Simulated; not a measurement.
Results of a calculation; reference values are marked as such.
Species: the radon ion Rn22+. Configuration: [Kr] 4d10 4f14 5s2 5p2. Code: a radial shooting solver on a logarithmic mesh with Libxc functionals. Model: Dirac Kohn-Sham, revPBE, spin-unpolarised, spherical densities, finite nucleus; open shells are shared between the two j in proportion to 2j + 1; Fermi nuclear charge, rms radius 5.6915 fm.

Radial electron density D(r) = 4 pi r^2 rho(r):

| r (bohr) | D(r) (e/bohr) |
|---|---|
| 0.001475 | 27.29 |
| 0.001676 | 32.19 |
| 0.001921 | 38.17 |
| 0.002183 | 44.54 |
| 0.002501 | 52.12 |
| 0.002842 | 59.99 |
| 0.003256 | 69.05 |
| 0.003731 | 78.66 |
| 0.00424 | 87.98 |
| 0.004858 | 97.84 |
| 0.005521 | 106.7 |
| 0.006326 | 115.1 |
| 0.00719 | 121.6 |
| 0.008237 | 126.4 |
| 0.009362 | 128.7 |
| 0.01073 | 128.6 |
| 0.01219 | 126.2 |
| 0.01397 | 122.1 |
| 0.01587 | 117.7 |
| 0.01819 | 114.2 |
| 0.02083 | 113.6 |
| 0.02368 | 117.0 |
| 0.02713 | 125.1 |
| 0.03083 | 136.2 |
| 0.03533 | 149.0 |
| 0.04015 | 158.8 |
| 0.046 | 163.1 |
| 0.05228 | 159.9 |
| 0.0599 | 149.8 |
| 0.06808 | 138.2 |
| 0.07799 | 130.1 |
| 0.08936 | 131.0 |
| 0.1016 | 139.9 |
| 0.1164 | 151.3 |
| 0.1322 | 155.1 |
| 0.1515 | 145.5 |
| 0.1722 | 125.6 |
| 0.1973 | 103.4 |
| 0.2242 | 91.94 |
| 0.2569 | 93.56 |
| 0.292 | 101.7 |
| 0.3345 | 105.5 |
| 0.3802 | 97.41 |
| 0.4356 | 78.01 |
| 0.499 | 55.17 |
| 0.5672 | 37.00 |
| 0.6498 | 23.57 |
| 0.7385 | 15.25 |
| 0.8461 | 9.047 |
| 0.9616 | 4.861 |
| 1.102 | 2.046 |
| 1.252 | 0.7135 |
| 1.435 | 0.1724 |
| 1.63 | 0.03263 |
| 1.868 | 0.003751 |
| 2.123 | 0.0003229 |

D(r) has 4 maxima, at r = 0.00998, 0.0464, 0.129, 0.327 bohr, and minima at 0.0199, 0.0825, 0.235 bohr, inside which lie 2.04, 10.99, 30.33 electrons.

The run behind this took 0.18 s on one thread of Arm Neoverse N1. The host was shared with other jobs.
